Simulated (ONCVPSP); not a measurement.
# Pseudopotential generation for chromium (Cr): ONCV, PBE, scalar-relativistic.

ONCVPSP 4.0.1 input, shortened (lines: element, Z, core and valence counts, functional; n l f; lmax; l rc ep ncon nbas qcut; lloc lpopt rc5 dvloc0; l nproj debl; icmod fcfact rcfact), PBE, scalar-relativistic:

```
  Cr 24.00    3    5        4      upf
    1    0    2.00
    2    0    2.00
    2    1    6.00
    3    0    2.00
    3    1    6.00
    3    2    5.00
    4    0    0.50
    4    1    0.50
    2
    0    1.60    0.00    5    8    9.90
    1    1.75    0.00    3    6    9.60
    2    2.10    0.00    5   10    7.20
    4    5    1.30    6.00
    0    2    3.40
    1    2    0.50
    2    2    0.30
    3    6.00    1.55
```

All-electron outer shells of the reference configuration (PBE, scalar-relativistic, ld1.x):

```csv
shell,level (eV),outermost node (bohr),outermost maximum (bohr)
2s,-667.81,0.09,0.24
2p,-561.37,–,0.20
3s,-74.72,0.36,0.78
3p,-46.18,0.33,0.80
4s,-4.51,1.12,2.71
3d,-3.62,–,0.84
4p,-1.39,1.25,3.85
```

(1) Estimate the cutoffs (Ha) at which the residual kinetic energy of the hardest occupied pseudo-wave falls to 1 and 0.1 mHa per electron.

(2) Does the potential have ghost states?

(3) Which valence shell sets the plane-wave cutoff?

## Answers

(1) 30 Ha and 37 Ha.

(2) No bound ghost flagged; GHOST(+) flags only above 600 eV.

(3) 3s: 30 Ha for 1 mHa per electron, against 24 Ha for 4s.

Its largest configuration-test error is +4.1 meV (3s2 3p6 3d5 4s0 4p0). 2 of 4 tests not solved or not reliable.

The ONCVPSP run behind this took 3 s on one thread (processor not recorded).
